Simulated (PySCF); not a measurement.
C₆ coefficients of unlike pairs at PBE

Calculated with PySCF 2.14 from the dipole response of each species, C₆(A,B) = (3/π) ∫ α_A(iu) α_B(iu) du, in atomic units, from isotropic polarisabilities. For ions this is the dispersion term alone; charge-induced terms of lower order in 1/R come first.

```tsv
species	configuration	basis	relativity	α (bohr³)	C₆ (like pair)
Rn²⁺	[Xe] 4f14 5d10 6s2 6p4 (3P)	aug-cc-pVQZ-PP with ECP60MDF (7s7p5d3f2g)	core potential	15.51	130.7
Bi⁺	[Xe] 4f14 5d10 6s2 6p2 (3P)	aug-cc-pVQZ-PP with ECP60MDF (7s7p5d3f2g)	core potential	28.01	257.4
Cl	[Ne] 3s2 3p5 (2P)	def2-TZVPPD (6s6p4d1f)	none	15.55	99.13
Si	[Ne] 3s2 3p2 (3P)	aug-cc-pVQZ-DK (7s6p4d3f2g)	spin-free X2C	41.77	343.1
```

(1) Estimate C₆ for Cl with Rn²⁺.

No spin-orbit coupling is included, so Rn²⁺, Bi⁺, close to jj coupling, stand for model states.

The other pairs:

```json
{"pair": "Bi⁺, Rn²⁺", "C₆": "179.9"}
{"pair": "Si, Rn²⁺", "C₆": "189.2"}
{"pair": "Si, Bi⁺", "C₆": "286.3"}
{"pair": "Cl, Bi⁺", "C₆": "159.1"}
{"pair": "Si, Cl", "C₆": "174.1"}
```

## Answers

(1) The integral gives 112.6. The combination rule 2 C_A C_B / (C_A α_B/α_A + C_B α_A/α_B) gives 112.7 and the geometric mean 113.8.
